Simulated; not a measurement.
The gradient vanishes at this geometry of [PH4]− (point group C2v).

```xyz
5

P      0.0000     0.0002     0.2944
H      1.0829     0.0002    -0.6148
H      0.0003     1.7074     0.0807
H     -1.0829    -0.0007    -0.6148
H     -0.0004    -1.7071     0.0805
```
Charge -1, spin multiplicity 1.

**Question.** A frequency calculation with B3LYP (VWN5)-D3(BJ)/def2-TZVPD, restricted follows. What does it show?

**Answer.** Minimum. Modes (cm⁻¹): 570, 764, 920, 960, 1109, 1122, 1274, 2349, 2382. The finite-difference Hessian keeps the D3 coordination weights fixed.
